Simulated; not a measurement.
All-electron atom: the bohrium ion Bh+ in [Rn] 5f14 6d4 7s2. All-electron calculation, scalar-relativistic Kohn-Sham, BLYP, spin-polarised, spherical densities, point nucleus; open shells are filled with parallel spins first (spin-orbit coupling, left out, can overturn this in heavy ions). Program: a radial shooting solver on a logarithmic mesh with Libxc functionals.

Normalised radial functions P(r) = r R(r), r in bohr:

r	6p down	6d up	6d down
0.0006411	0.0023	0.0000	0.0000
0.0008759	0.0038	0.0000	0.0000
0.001197	0.0061	0.0000	0.0000
0.001635	0.0098	0.0001	0.0001
0.002233	0.0156	0.0002	0.0001
0.003051	0.0248	0.0003	0.0003
0.004168	0.0389	0.0007	0.0007
0.005694	0.0598	0.0017	0.0016
0.007779	0.0894	0.0036	0.0036
0.01063	0.1278	0.0078	0.0077
0.01464	0.1717	0.0165	0.0163
0.01999	0.2049	0.0327	0.0323
0.02732	0.2019	0.0610	0.0602
0.03732	0.1280	0.1032	0.1019
0.05098	-0.0315	0.1515	0.1496
0.06965	-0.2187	0.1770	0.1747
0.09515	-0.2763	0.1303	0.1286
0.13	-0.0598	-0.0180	-0.0179
0.1776	0.2988	-0.1964	-0.1939
0.2426	0.3421	-0.2190	-0.2161
0.3315	-0.1407	0.0222	0.0223
0.4528	-0.5600	0.3181	0.3142
0.6186	-0.2032	0.2910	0.2862
0.8451	0.6235	-0.1188	-0.1199
1.155	1.0416	-0.5784	-0.5715
1.577	0.8146	-0.7801	-0.7639
2.155	0.3795	-0.6828	-0.6724
2.944	0.1060	-0.4314	-0.4431
4.022	0.0161	-0.1948	-0.2185
5.494	0.0011	-0.0585	-0.0746
7.506	0.0000	-0.0101	-0.0153

6p down: eigenvalue -51.877 eV, 4 radial nodes at r = 0.0484, 0.137, 0.308, 0.670 bohr, <r> = 1.32 bohr, 90 % of the charge inside 1.90 bohr. 6d up: eigenvalue -13.575 eV, 3 radial nodes at r = 0.126, 0.325, 0.784 bohr, <r> = 2.04 bohr, 90 % of the charge inside 3.10 bohr. 6d down (empty): eigenvalue -11.601 eV, 3 radial nodes at r = 0.126, 0.324, 0.783 bohr, <r> = 2.09 bohr, 90 % of the charge inside 3.23 bohr.

Timing: the run behind this took 0.58 s on one thread (processor not recorded).
